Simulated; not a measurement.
Lr14+, configuration [Hg] 5f8 6p1. Calculated with a radial shooting solver on a logarithmic mesh with Libxc functionals: non-relativistic Kohn-Sham, LDA (Slater exchange, Perdew-Wang correlation), spin-unpolarised, spherical densities, point nucleus; relativity is left out, which matters for an element this heavy.

Unscreened Slater integrals over Kohn-Sham orbitals (cm^-1).

F0(6p,6p): 156380
F2(6p,6p): 86604
F0(6p,6s): 160100
G1(6p,6s): 112130
F0(6p,5f): 182060
F2(6p,5f): 73958
G2(6p,5f): 29439
G4(6p,5f): 25340
F0(6p,5d): 187240
F2(6p,5d): 67139
G1(6p,5d): 17417
G3(6p,5d): 18038
F0(6s,6s): 164240
F0(6s,5f): 189000
G3(6s,5f): 32014
F0(6s,5d): 194750
G2(6s,5d): 21349
F0(5f,5f): 250800
F2(5f,5f): 129950
F4(5f,5f): 87378
F6(5f,5f): 65220
F0(5f,5d): 267340
F2(5f,5d): 138010
F4(5f,5d): 92995
G1(5f,5d): 171510
G3(5f,5d): 108670
G5(5f,5d): 78624
F0(5d,5d): 288200
F2(5d,5d): 153050
F4(5d,5d): 105130

Derived for the open shells (J is the average intra-shell exchange parameter used in DFT+U). 5f: F4/F2 = 0.672, F6/F2 = 0.502, J = (286 F2 + 195 F4 + 250 F6)/6435 = 10960 cm^-1. 6p: J = F2/5 = 17320 cm^-1.

Timing: the run behind this took 0.13 s on one thread (processor not recorded).
